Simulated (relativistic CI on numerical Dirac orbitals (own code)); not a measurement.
## Forbidden transitions in At⁴⁴⁺

Method of calculation: Dirac-Coulomb-Breit CI, KLI orbitals optimised for each configuration, model QED, unscaled Slater integrals (own radial code, finite nucleus).

Configurations in the expansion (outside the closed core [Ar] 3d10): 4s2 4p6 4d5, 4s2 4p6 4d4 4f, 4s2 4p5 4d6, 4s 4p6 4d5 4f, 4p6 4d7, 4p5 4d8, 4s2 4p6 4d3 5s2, 4s2 4p6 4d2 4f 5s2, 4s 4p6 4d3 4f 5s2. Double excitations out of closed p, d and f shells are left out; levels of such configurations are missing from the list, as are those of other unlisted configurations, and high levels can miss mixing partners.

```
λ vac (Å)                    Lower                     Upper  Type   A (s⁻¹)  E lower (eV)  E upper (eV)
   274.54   4s2 4p6 4d5 6S_5/2 [2]   4s2 4p6 4d5 4P_3/2 [17]    M1  2.93e+05       30.7119       75.8728
   279.06   4s2 4p6 4d5 4G_7/2 [3]   4s2 4p6 4d5 4F_5/2 [21]    M1  2.41e+05       36.8270       81.2567
   284.10   4s2 4p6 4d5 4D_3/2 [4]   4s2 4p6 4d5 4F_5/2 [21]    M1  1.14e+05       37.6163       81.2567
   291.31   4s2 4p6 4d5 4G_7/2 [3]   4s2 4p6 4d5 2H_9/2 [19]    M1  1.05e+05       36.8270       79.3879
   299.02  4s2 4p6 4d5 2H_11/2 [5]   4s2 4p6 4d5 2H_9/2 [19]    M1  1.27e+05       37.9243       79.3879
   303.13   4s2 4p6 4d5 6S_5/2 [2]   4s2 4p6 4d5 4D_7/2 [12]    M1  1.46e+05       30.7119       71.6129
   307.24   4s2 4p6 4d5 2G_9/2 [6]   4s2 4p6 4d5 2G_7/2 [20]    M1  1.14e+05       40.4062       80.7604
   312.04   4s2 4p6 4d5 4G_7/2 [3]   4s2 4p6 4d5 2F_5/2 [18]    M1  1.84e+05       36.8270       76.5602
   312.27   4s2 4p6 4d5 2D_5/2 [7]   4s2 4p6 4d5 2D_3/2 [22]    M1  1.39e+05       42.2381       81.9429
   318.06   4s2 4p6 4d5 2G_9/2 [6]   4s2 4p6 4d5 2H_9/2 [19]    M1  3.80e+05       40.4062       79.3879
   318.37   4s2 4p6 4d5 4D_3/2 [4]   4s2 4p6 4d5 2F_5/2 [18]    M1  8.04e+04       37.6163       76.5602
   324.09   4s2 4p6 4d5 4D_3/2 [4]   4s2 4p6 4d5 4P_3/2 [17]    M1  4.88e+05       37.6163       75.8728
   329.60   4s2 4p6 4d5 2D_5/2 [1]    4s2 4p6 4d5 4D_3/2 [4]    M1  5.43e+05        0.0000       37.6163
   331.33   4s2 4p6 4d5 4D_3/2 [4]   4s2 4p6 4d5 4D_1/2 [15]    M1  4.78e+05       37.6163       75.0367
   332.76  4s2 4p6 4d5 2H_11/2 [5]  4s2 4p6 4d5 2I_13/2 [16]    M1  7.96e+04       37.9243       75.1835
   336.67   4s2 4p6 4d5 2D_5/2 [1]    4s2 4p6 4d5 4G_7/2 [3]    M1  2.42e+05        0.0000       36.8270
   336.98   4s2 4p6 4d5 2F_7/2 [9]   4s2 4p6 4d5 4F_5/2 [21]    M1  2.06e+05       44.4642       81.2567
   341.40   4s2 4p6 4d5 6S_5/2 [2]   4s2 4p6 4d5 6S_5/2 [11]    M1  9.64e+05       30.7119       67.0280
   341.74   4s2 4p6 4d5 4G_7/2 [3]   4s2 4p6 4d5 4G_9/2 [14]    M1  2.07e+05       36.8270       73.1070
   352.40  4s2 4p6 4d5 2H_11/2 [5]   4s2 4p6 4d5 4G_9/2 [14]    M1  1.34e+05       37.9243       73.1070
   356.42   4s2 4p6 4d5 4G_7/2 [3]   4s2 4p6 4d5 4D_7/2 [12]    M1  2.13e+05       36.8270       71.6129
   361.24   4s2 4p6 4d5 2D_5/2 [7]   4s2 4p6 4d5 2F_5/2 [18]    M1  2.08e+05       42.2381       76.5602
   361.77  4s2 4p6 4d5 2H_11/2 [5]  4s2 4p6 4d5 4G_11/2 [13]    M1  3.40e+05       37.9243       72.1959
   368.62   4s2 4p6 4d5 2D_5/2 [7]   4s2 4p6 4d5 4P_3/2 [17]    M1  1.77e+05       42.2381       75.8728
   390.01   4s2 4p6 4d5 2G_9/2 [6]  4s2 4p6 4d5 4G_11/2 [13]    M1  5.71e+04       40.4062       72.1959
   397.30   4s2 4p6 4d5 2G_9/2 [6]   4s2 4p6 4d5 4D_7/2 [12]    M1  1.35e+05       40.4062       71.6129
   403.70   4s2 4p6 4d5 2D_5/2 [1]    4s2 4p6 4d5 6S_5/2 [2]    M1  4.99e+05        0.0000       30.7119
   410.53   4s2 4p6 4d5 4G_7/2 [3]   4s2 4p6 4d5 6S_5/2 [11]    M1  7.15e+04       36.8270       67.0280
   422.08   4s2 4p6 4d5 2D_5/2 [7]   4s2 4p6 4d5 4D_7/2 [12]    M1  9.05e+04       42.2381       71.6129
   435.96  4s2 4p6 4d5 2D_3/2 [10]   4s2 4p6 4d5 4F_5/2 [21]    M1  1.25e+05       52.8174       81.2567
```

Terms are leading LS components. Brackets give the number of a level in order of energy, since labels repeat. The list gives strong lines, with weight on those to low levels, among the lowest 200 of 1946 levels, so that lines to higher ones, which can be the strongest, are missing. Levels whose partners in the same complex of configurations lie outside the list can be far off, and so can their lines. Rates are taken at the computed energies, electric ones in the length gauge.

At this charge energies of transitions that change n are usually good to better than 1 %, and those within a shell (Δn = 0) to a few per cent.

LS names give the leading component of a level, which can be under half, so a name can repeat, a term be missing and a line seem to break the LS rules.

The run behind this needed 1.1 s (wall time) on one thread of Arm Neoverse V2. The host was shared, so the time is rough.
